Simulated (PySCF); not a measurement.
Caution: the restricted solution is unstable towards spin-unrestricted or complex orbitals, so a lower solution exists. Linear HBBH has a triplet ground state; the closed-shell singlet computed here puts both π electrons in one of two otherwise degenerate orbitals, and its gap is the splitting this creates.

Cartesian coordinates (Å):
```xyz
4

B     -0.7596     0.0216     0.2068
B      0.7596    -0.0219     0.2661
H     -1.9287     0.0555     0.1614
H      1.9287    -0.0552     0.3115
```
Charge 0, multiplicity 1.

Problem. What is the computed dipole moment, HOMO–LUMO gap and HOMO (B3LYP-D3(BJ)/def2-TZVP (PySCF 2.14.0))?

Solution. 
```json
{
 "dipole_moment": "0.00 D",
 "HOMO–LUMO gap": "1.38 eV",
 "HOMO": "-5.61 eV"
}
```
